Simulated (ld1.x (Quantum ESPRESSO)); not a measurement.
**Pu (Z = 94): variants of one TM semilocal potential**

Base potential:

Pu (Z = 94), norm-conserving Troullier–Martins (semilocal form), made with ld1.x (Quantum ESPRESSO) 7.5 (Wu–Cohen, scalar-relativistic). Core [Xe] 4f14 5d10, reference 5f6 6s2 6p6 6d0 7s1.75 7p0 (charge +0.25). Waves: 6p (bound): rc 2.55 bohr; 6d (bound, empty): rc 3.85 bohr; 5f (bound): rc 1.35 bohr; 6s (bound): rc 1.85 bohr. Local part: the s channel. Core correction: none.

Occupied shells without a wave of their own: 7s. They enter only through the test configuration that unscreens the potential.

All-electron outer shells of the reference configuration (Wu–Cohen, scalar-relativistic, ld1.x):

```json
{"shell": "5p", "level (eV)": "-224.41", "outermost node (bohr)": "0.39", "outermost maximum (bohr)": "0.67"}
{"shell": "5d", "level (eV)": "-107.37", "outermost node (bohr)": "0.41", "outermost maximum (bohr)": "0.76"}
{"shell": "6s", "level (eV)": "-50.50", "outermost node (bohr)": "0.75", "outermost maximum (bohr)": "1.29"}
{"shell": "6p", "level (eV)": "-23.85", "outermost node (bohr)": "0.85", "outermost maximum (bohr)": "1.56"}
{"shell": "7s", "level (eV)": "-5.09", "outermost node (bohr)": "1.69", "outermost maximum (bohr)": "3.43"}
{"shell": "5f", "level (eV)": "-3.41", "outermost node (bohr)": "0.42", "outermost maximum (bohr)": "0.99"}
{"shell": "6d", "level (eV)": "-2.62", "outermost node (bohr)": "1.03", "outermost maximum (bohr)": "2.45"}
{"shell": "7p", "level (eV)": "-1.85", "outermost node (bohr)": "2.17", "outermost maximum (bohr)": "4.86"}
```

Cutoffs, loose and tight: the cutoffs (Ry, on a coarse ladder) from which the occupation-weighted sum of valence levels, in a spherical-Bessel basis at the reference potential, stays within 10 and 1 mRy of its value at 400 Ry. They do not see the model core or the augmentation charge, which bear on the density cutoff. Test errors are all-electron minus pseudo excitation energies from the reference, over the configurations 5f6 6s2 6p6 6d0 7s2 7p0; 5f6 6s2 6p6 6d0 7s1 7p0; 5f6 6s2 6p6 6d0 7s0 7p0; 5f6 6s2 6p6 6d0.5 7s1.5 7p0; 5f5 6s2 6p6 6d1 7s2 7p0; 5f5 6s2 6p6 6d0 7s2 7p0; 5f7 6s2 6p6 6d0 7s0 7p0. A dash means not determined; rows that change the core or the reference have their own tests. The largest error is taken over the tests solved by every variant that gives reliable tests at all: 5f5 6s2 6p6 6d0 7s2 7p0; 5f5 6s2 6p6 6d1 7s2 7p0; 5f6 6s2 6p6 6d0 7s0 7p0; 5f6 6s2 6p6 6d0 7s1 7p0; 5f7 6s2 6p6 6d0 7s0 7p0.

In the semilocal form every listed channel keeps its own potential, so the choice of the local channel does not act on these tests. It acts once the file is put into the separable form.

A semilocal file is local in each channel, so a ghost entry of none says nothing of the separable form that plane-wave codes build from it.

On the changes marked as counting shells twice: ld1.x takes every shell without a wave as core, so the model core holds the marked electrons as well and exchange and correlation see them twice. This cancels in the reference configuration, but the file is broken for other ones, and its errors say nothing about a proper core correction.

```tsv
change	outcome	cutoff, loose	cutoff, tight	bound ghosts	largest test error (meV)
base	generated, misses its reference levels by 0.27 eV	120 Ry	140 Ry	none	-787
wave 5f (bound): rc 1.35 bohr becomes 5f (bound): rc 2.08 bohr	generated, misses its reference levels by 0.27 eV	80 Ry	100 Ry	none	-785
functional PBE	generated, misses its reference levels by 0.27 eV	120 Ry	140 Ry	none	-771
wave 6s (bound): rc 1.85 bohr becomes 6s (bound): rc 1.32 bohr	generated	120 Ry	160 Ry	none	-214
all radii scaled by about 0.79 (s 1.46, p 2.02, d 3.04, f 1.06 bohr)	generated	160 Ry	200 Ry	none	-177
wave 6d (bound): rc 3.85 bohr becomes 6d (bound): rc 3.18 bohr	generated, misses its reference levels by 0.27 eV	120 Ry	140 Ry	none	-787
reference 5f6 6s2 6p6 6d0 7s0 7p0	generated	120 Ry	140 Ry	none	+519 over the solved tests; 2 of 7 tests not solved or not reliable
wave 6p (bound): rc 2.55 bohr becomes 6p (bound): rc 3.38 bohr	generated, misses its reference levels by 0.27 eV	120 Ry	140 Ry	none	-787
core correction a·sin(br)/r model core inside 0.90 bohr (7s counted twice)	generated, misses its reference levels by 0.27 eV	120 Ry	140 Ry	none	-1360
```

(1) What comes out with this change to the base: type PAW, which also changes the form from semilocal to separable; waves now 6s (bound): rcut 1.80, rcutus 1.85 bohr; 7s (bound): rcut 1.80, rcutus 1.85 bohr; 6p (bound): rcut 2.30, rcutus 2.55 bohr; 7p (bound): rcut 2.30, rcutus 2.55 bohr; 6d (bound): rcut 3.35, rcutus 3.85 bohr; 6d channel at 1.75 Ry: rcut 3.35, rcutus 3.85 bohr; 5f (bound): rcut 1.15, rcutus 1.35 bohr; 5f channel at 0.65 Ry: rcut 1.15, rcutus 1.35 bohr; local potential all-electron potential smoothed inside 2.80 bohr (lloc = -1); core correction a·sin(br)/r model core, default radius (ld1.x builds one for every PAW set, though the input has nlcc=.false.); augmentation GAUSS, radius 1.10 bohr?

Results:

(1) outcome: failed: new_paw_hamiltonian: negative rho. Cause: the spherical valence density built from the smooth waves and the augmentation charge turned negative at some radius.

Timing: 10 timed runs behind this (1 unconverged or failed) lasted 1 to 5.5 s of wall time each (median 3.6 s), on one thread (processor not recorded).
